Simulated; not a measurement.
One start relaxed at several levels (unnamed code in def2-TZVP; the program runs unrestricted): VN, multiplicity 3.

```xyz
2

V     -0.0174    -0.0243    -1.1094
N      0.0174     0.0243     1.1094
```
Charge 0, spin multiplicity 3.

Bonds are judged by distance (1.2 times the sum of covalent radii, 1.32 for bridging hydrogen, 1.5 where pieces are held stiffly; atoms across a flat four-ring of two O, N, S or halogen bridges, and doubly bridged s-block atoms, are not joined).

The multiplicity alone is fixed; the levels may sit in different spatial states. CCSD(T) was run as well and is left out as doubtful (T1 = 0.110).

```tsv
level	first stationary point	lowering from it (kcal/mol)	final structure	point group	N–V bonds (Å)	lowest mode (cm⁻¹)	rough cost (core-s, shared machine)
PBE	minimum	0.0	same bonds	C∞v	1.550	1100	60
r2SCAN	minimum	0.0	same bonds	C∞v	1.544	1086	200
B3LYP (VWN5)	minimum	0.0	same bonds	C∞v	1.536	1104	80
PBE0	minimum	0.0	same bonds	C∞v	…	…	90
```

Estimate the withheld PBE0 entries.


- PBE0, N–V bonds (Å): 1.524
- PBE0, lowest mode (cm⁻¹): 1110

No other multiplicity that converged ends lower.
PBE: At the end point <S²> = 2.04.
r2SCAN: At the end point <S²> = 2.09.
B3LYP (VWN5): At the end point <S²> = 2.06.
PBE0: At the end point <S²> = 2.08.
